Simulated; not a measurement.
Isoelectronic series with 15 electrons, all held in the configuration [Ne] 3s2 3p3, which need not be the ground one along the series. Method: scalar-relativistic Kohn-Sham, PBE, spin-polarised, spherical densities, finite nucleus; open shells are filled with parallel spins first (spin-orbit coupling, left out, can overturn this in heavy ions); Fermi nuclear charge, rms radius of each element as measured or else 0.836 A^(1/3) + 0.57 fm; computed with a radial shooting solver on a logarithmic mesh with Libxc functionals. Total energies (hartree) and mean radii <r> (bohr):

ion    E (hartree)   3p up  3s down
Zr25+  -3180.04759  0.3900   0.4016
Cd33+  -4738.85857  0.3093   0.3195
Ba41+   -6637.8273  0.2557   0.2638
Gd49+   -8898.6693  0.2173   0.2234
Hf57+  -11549.7458  0.1884   0.1924
Hg65+  -14628.2484  0.1658   0.1677
Ra73+  -18183.1924  0.1475   0.1475
Cm81+  -22282.3440  0.1324   0.1303
Rf89+  -27018.8926  0.1197   0.1154
Cn97+  -32528.5190  0.1089   0.1022

Cost: 10 timed runs behind this took 0.15 to 0.17 s of wall time each (median 0.15 s), on one thread (processor not recorded).
